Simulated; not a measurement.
Results of a calculation; reference values are marked as such.
Species: Pd16+. Configuration: [Ar] 3d8 4s2 5s2 (not the ground configuration). Level of theory: Dirac Kohn-Sham, AM05, spin-unpolarised, spherical densities, finite nucleus; open shells fill j = l - 1/2 first; Fermi nuclear charge, rms radius 4.5318 fm (a radial shooting solver on a logarithmic mesh with Libxc functionals).

Normalised radial functions P(r) = r R(r) (large component), r in bohr:

r	3s1/2	4s1/2	5s1/2
0.002097	0.2000	0.1046	0.0656
0.002731	0.2486	0.1299	0.0815
0.003556	0.3059	0.1599	0.1003
0.00463	0.3715	0.1942	0.1218
0.006029	0.4433	0.2316	0.1453
0.007851	0.5161	0.2696	0.1691
0.01022	0.5809	0.3033	0.1902
0.01321	0.6219	0.3243	0.2033
0.0172	0.6206	0.3230	0.2023
0.02239	0.5476	0.2837	0.1775
0.02916	0.3747	0.1918	0.1195
0.03796	0.0848	0.0384	0.0229
0.04943	-0.3060	-0.1671	-0.1062
0.06437	-0.7230	-0.3829	-0.2411
0.08382	-1.0170	-0.5260	-0.3288
0.1091	-0.9932	-0.4887	-0.3004
0.141	-0.5312	-0.2101	-0.1186
0.1836	0.3441	0.2742	0.1889
0.239	1.2922	0.7156	0.4514
0.3113	1.8365	0.7605	0.4306
0.4053	1.7115	0.2189	0.0222
0.5278	1.1071	-0.6644	-0.5216
0.6872	0.4828	-1.2893	-0.6514
0.8948	0.1315	-1.2291	-0.0546
1.165	0.0199	-0.6969	0.7943
1.505	0.0016	-0.2398	1.0524
1.96	0.0000	-0.0414	0.6261
2.552	0.0000	-0.0031	0.1776
3.323	0.0000	-0.0001	0.0217
4.327	0.0000	0.0000	0.0009

3s1/2: eigenvalue -1091.5 eV, 2 radial nodes at r = 0.0404, 0.167 bohr, <r> = 0.370 bohr, 90 % of the charge inside 0.543 bohr. 4s1/2: eigenvalue -449.50 eV, 3 radial nodes at r = 0.0401, 0.159, 0.434 bohr, <r> = 0.794 bohr, 90 % of the charge inside 1.13 bohr. 5s1/2: eigenvalue -244.12 eV, 4 radial nodes at r = 0.0399, 0.157, 0.410, 0.910 bohr, <r> = 1.41 bohr, 90 % of the charge inside 1.95 bohr.

The calculation behind this needed 0.14 s (wall time) on one thread of Arm Neoverse N1. The host was shared with other jobs.
